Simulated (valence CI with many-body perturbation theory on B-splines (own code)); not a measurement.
## Fr LXXXIII: electric-dipole lines

Computed by configuration interaction combined with many-body perturbation theory (CI+MBPT): three valence electrons over a frozen Dirac-Fock core [He], a basis of 11 s, 11 p, 10 d, 8 f, 5 g, 2 h functions for each j, with the one-electron correlation potential Σ1, the two-electron term Σ2, the three-electron term Σ3, Breit, model QED; selected CI, second order for the rest, scaled by the run's own slope (own B-spline code, finite nucleus).

No measured spectrum was set against this ion. As an estimate, large intervals hold to a few tenths of a per cent, small ones and those within an open d or f shell to about a per cent.

Lines 1 to 50 of 589 in falling wavelength, among levels below 24456 eV, chosen from the strongest by gf and those to the six lowest levels. Wavelengths and rates use the calculated energies. Electric multipoles are in the length gauge, E1 and E2 with the static RPA response of the core. Weak lines are less certain than strong ones. Lines between different terms over intervals too small for the method are left out, as are lines whose strength nearly cancels. The highest levels of a list are the least certain.

Levels are named by their leading jj configuration (3d3/2^4 stands for four electrons in 3d with j = 3/2), which in mixed levels can hold well under half, so a name can repeat and another be missing. Letters in brackets count levels of one name in rising energy.

| λ vac (nm) | Upper | Lower | A (s⁻¹) | S (a.u.) with core polarisation | S without |
| --- | --- | --- | --- | --- | --- |
| 49.54 | (2s 2p1/2 5g7/2) J=9/2 | (2s 2p1/2 5f5/2) J=7/2 | 5.18e+08 | 3.11e-01 | 3.11e-01 |
| 44.12 | (2p1/2^2 5f7/2) J=7/2 | (2p1/2^2 5d5/2) J=5/2 | 1.30e+09 | 4.41e-01 | 4.41e-01 |
| 42.64 | (2s 2p1/2 5f7/2) J=5/2 | (2s 2p1/2 5d5/2) J=3/2 | 1.28e+09 | 2.95e-01 | 2.95e-01 |
| 42.44 | (2s 2p1/2 5f7/2) J=7/2 [b] | (2s 2p1/2 5d5/2) J=5/2 [b] | 1.34e+09 | 4.05e-01 | 4.05e-01 |
| 42.11 | (2s 2p1/2 5f7/2) J=7/2 [a] | (2s 2p1/2 5d5/2) J=5/2 [a] | 1.48e+09 | 4.35e-01 | 4.35e-01 |
| 41.57 | (2s 2p1/2 5f7/2) J=9/2 | (2s 2p1/2 5d5/2) J=7/2 | 1.55e+09 | 5.51e-01 | 5.51e-01 |
| 39.99 | (2s^2 5f7/2) J=7/2 | (2s^2 5d5/2) J=5/2 | 1.75e+09 | 4.41e-01 | 4.41e-01 |
| 22.00 | (2s 2p1/2 5f5/2) J=3/2 | (2s 2p1/2 5d3/2) J=1/2 | 7.29e+09 | 1.53e-01 | 1.53e-01 |
| 21.77 | (2s 2p1/2 5f5/2) J=5/2 [b] | (2s 2p1/2 5d3/2) J=3/2 [b] | 8.34e+09 | 2.55e-01 | 2.55e-01 |
| 21.53 | (2p1/2^2 5f5/2) J=5/2 | (2p1/2^2 5d3/2) J=3/2 | 1.04e+10 | 3.08e-01 | 3.08e-01 |
| 21.30 | (2s 2p1/2 5f5/2) J=5/2 [a] | (2s 2p1/2 5d3/2) J=3/2 [a] | 1.07e+10 | 3.06e-01 | 3.06e-01 |
| 21.24 | (2s^2 5f5/2) J=5/2 | (2s^2 5d3/2) J=3/2 | 1.08e+10 | 3.06e-01 | 3.06e-01 |
| 21.00 | (2s 2p1/2 5f5/2) J=7/2 | (2s 2p1/2 5d3/2) J=5/2 | 1.10e+10 | 4.03e-01 | 4.03e-01 |
| 20.96 | (2s 2p1/2 4f7/2) J=9/2 | (2s 2p1/2 4d5/2) J=7/2 | 3.39e+09 | 1.54e-01 | 1.54e-01 |
| 19.52 | (2s 2p1/2 5d5/2) J=7/2 | (2s 2p1/2 5p3/2) J=5/2 | 1.80e+10 | 5.30e-01 | 5.30e-01 |
| 19.51 | (2p1/2^2 5d5/2) J=5/2 | (2p1/2^2 5p3/2) J=3/2 | 1.82e+10 | 4.00e-01 | 4.00e-01 |
| 19.33 | (2s 2p1/2 5d5/2) J=5/2 [a] | (2s 2p1/2 5p3/2) J=3/2 [a] | 1.84e+10 | 3.94e-01 | 3.94e-01 |
| 19.27 | (2s 2p1/2 5d5/2) J=5/2 [b] | (2s 2p1/2 5p3/2) J=3/2 [b] | 1.59e+10 | 3.38e-01 | 3.38e-01 |
| 19.11 | (2s^2 5d5/2) J=5/2 | (2s^2 5p3/2) J=3/2 | 1.91e+10 | 3.94e-01 | 3.94e-01 |
| 19.02 | (2s 2p1/2 5d5/2) J=3/2 | (2s 2p1/2 5p3/2) J=1/2 | 1.48e+10 | 2.01e-01 | 2.01e-01 |
| 11.29 | (2s 2p1/2 4f5/2) J=5/2 [b] | (2s 2p1/2 4d3/2) J=3/2 [b] | 1.65e+10 | 7.03e-02 | 7.03e-02 |
| 11.17 | (2p1/2^2 4f5/2) J=5/2 | (2p1/2^2 4d3/2) J=3/2 | 2.09e+10 | 8.64e-02 | 8.64e-02 |
| 10.93 | (2s 2p1/2 4f5/2) J=5/2 [a] | (2s 2p1/2 4d3/2) J=3/2 [a] | 2.18e+10 | 8.43e-02 | 8.43e-02 |
| 10.91 | (2s^2 4f5/2) J=5/2 | (2s^2 4d3/2) J=3/2 | 2.21e+10 | 8.51e-02 | 8.51e-02 |
| 10.77 | (2s 2p1/2 4f5/2) J=7/2 | (2s 2p1/2 4d3/2) J=5/2 | 2.32e+10 | 1.14e-01 | 1.14e-01 |
| 10.03 | (2s 2p1/2 4d5/2) J=3/2 | (2s 2p1/2 4p3/2) J=1/2 | 3.31e+10 | 6.58e-02 | 6.58e-02 |
| 10.01 | (2s 2p1/2 4d5/2) J=7/2 | (2s 2p1/2 4p3/2) J=5/2 | 4.88e+10 | 1.93e-01 | 1.93e-01 |
| 9.944 | (2p1/2^2 4d5/2) J=5/2 | (2p1/2^2 4p3/2) J=3/2 | 5.05e+10 | 1.47e-01 | 1.47e-01 |
| 9.858 | (2s 2p1/2 4d5/2) J=5/2 [a] | (2s 2p1/2 4p3/2) J=3/2 [a] | 5.07e+10 | 1.44e-01 | 1.44e-01 |
| 9.831 | (2s^2 4d5/2) J=5/2 | (2s^2 4p3/2) J=3/2 | 5.02e+10 | 1.41e-01 | 1.41e-01 |
| 9.770 | (2s 2p1/2 4d5/2) J=5/2 [b] | (2s 2p1/2 4p3/2) J=3/2 [b] | 4.45e+10 | 1.23e-01 | 1.23e-01 |
| 6.112 | (2s 2p1/2 5d3/2) J=3/2 [b] | (2s 2p1/2 5p1/2) J=1/2 [b] | 2.61e+11 | 1.18e-01 | 1.18e-01 |
| 6.084 | (2s 2p1/2 5d3/2) J=1/2 | (2s 2p1/2 5p1/2) J=1/2 [b] | 4.19e+11 | 9.31e-02 | 9.31e-02 |
| 6.023 | (2p1/2^2 5d3/2) J=3/2 | (2p1/2^2 5p1/2) J=1/2 | 4.97e+11 | 2.14e-01 | 2.14e-01 |
| 6.006 | (2s 2p1/2 5d3/2) J=3/2 [a] | (2s 2p1/2 5p1/2) J=1/2 [a] | 4.95e+11 | 2.12e-01 | 2.12e-01 |
| 6.005 | (2s^2 5d3/2) J=3/2 | (2s^2 5p1/2) J=1/2 | 4.92e+11 | 2.10e-01 | 2.10e-01 |
| 5.997 | (2s 2p1/2 5d3/2) J=5/2 | (2s 2p1/2 5p1/2) J=3/2 | 4.97e+11 | 3.17e-01 | 3.17e-01 |
| 5.919 | (2s 2p1/2 5d3/2) J=3/2 [b] | (2s 2p1/2 5p1/2) J=3/2 | 2.30e+11 | 9.41e-02 | 9.41e-02 |
| 5.839 | (2s 2p1/2 5p3/2) J=1/2 | (2s 2p1/2 5s) J=1/2 [b] | 5.14e+11 | 1.01e-01 | 1.01e-01 |
| 5.831 | (2s 2p1/2 5p3/2) J=3/2 [b] | (2s 2p1/2 5s) J=1/2 [b] | 3.30e+11 | 1.29e-01 | 1.29e-01 |
| 5.777 | (2p1/2^2 5p3/2) J=3/2 | (2p1/2^2 5s) J=1/2 | 6.13e+11 | 2.33e-01 | 2.33e-01 |
| 5.749 | (2s^2 5p3/2) J=3/2 | (2s^2 5s) J=1/2 | 6.03e+11 | 2.26e-01 | 2.26e-01 |
| 5.749 | (2s 2p1/2 5p3/2) J=3/2 [a] | (2s 2p1/2 5s) J=1/2 [a] | 6.13e+11 | 2.30e-01 | 2.30e-01 |
| 5.731 | (2s 2p1/2 5p3/2) J=5/2 | (2s 2p1/2 5s) J=3/2 | 6.26e+11 | 3.49e-01 | 3.49e-01 |
| 5.719 | (2s 2p1/2 5p3/2) J=3/2 [b] | (2s 2p1/2 5s) J=3/2 | 2.68e+11 | 9.90e-02 | 9.90e-02 |
| 4.220 | (2p1/2^2 3d5/2) J=5/2 | (2p1/2^2 3p3/2) J=3/2 | 1.66e+11 | 3.70e-02 | 3.70e-02 |
| 4.208 | (2s 2p3/2 3d5/2) J=7/2 [a] | (2s 2p3/2 3p3/2) J=5/2 [a] | 1.09e+11 | 3.20e-02 | 3.20e-02 |
| 4.179 | (2s 2p3/2 3d5/2) J=9/2 | (2s 2p3/2 3p3/2) J=7/2 | 1.53e+11 | 5.50e-02 | 5.50e-02 |
| 4.179 | (2p1/2 2p3/2 3d5/2) J=7/2 [b] | (2p1/2 2p3/2 3p3/2) J=5/2 [b] | 8.98e+10 | 2.59e-02 | 2.59e-02 |
| 4.172 | (2p1/2 2p3/2 3d5/2) J=7/2 [a] | (2p1/2 2p3/2 3p3/2) J=5/2 [a] | 1.54e+11 | 4.40e-02 | 4.40e-02 |

Cost: the run behind this took 94 s of wall time on one thread of Arm Neoverse V1. The host was shared with other jobs, which can slow a run.
